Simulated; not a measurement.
Consider the formal exchange of groups at a C–O bond: `C#COC=O` + `[CH3][GeH2][F]` → `[CH3][GeH]([F])[CH]=O` + `C#CO`.

Program: an electronic-structure code. Geometries: PBE0-D4/def2-TZVP. ΔE: electronic, gas phase. CCSD(T)/CBS adds triple-zeta CCSD(T) − MP2 to the extrapolated MP2 energy (def2 sets, frozen cores). This one scheme is used for every species. Functionals use def2-TZVPP. B3LYP here is the variant with VWN-RPA as its local correlation; programs differ in this. For Ge outer-core shells are correlated without core-valence functions, which leaves a few kJ/mol of doubt a bond. Scalar relativity is left out up to krypton. Each species was taken in one conformer, which may not be the lowest.

| level | ΔE (kcal/mol) |
| --- | --- |
| PBE-D4 | 8.6 |
| B2PLYP | 9.0 |
| B3LYP | 8.7 |
| MP2/def2-TZVPP | 8.8 |
| SCS-MP2/def2-TZVPP | 8.6 |
| CCSD/def2-TZVPP | 7.7 |
| CCSD(T)/def2-TZVPP | 8.0 |
| CCSD/CBS(def2) | 7.2 |

Task: What does CCSD(T)/CBS give? (Estimate.)

Result: The calculation gave: +7.5 kcal/mol. The listed levels differ from it by 1.1, 1.5, 1.2, 1.3, 1.1, 0.2, 0.5, -0.3 kcal/mol.

Largest T1 diagnostic among the species: 0.016.

In def2-TZVPP, CCSD(T) changes the Hartree–Fock value by −1.8 kcal/mol (the triples alone add +0.3 kcal/mol) and MP2 changes it by −1.0 kcal/mol.

CCSD(T)/CBS has its own doubt, a few kJ/mol and more with outer-core shells, so smaller differences from it don't rank the levels.

Wall times of runs on species here (5 to 10 atoms): PBE-D4/def2-TZVPP single point (4 runs), 0.5 to 4 s each; PBE0-D4/def2-TZVP vibrational analysis (2 runs), 10 to 66 s each. They ran on 2 to 4 threads of Arm Neoverse V2 (where recorded). Some hosts were shared, so the times are rough. The program was a development build.
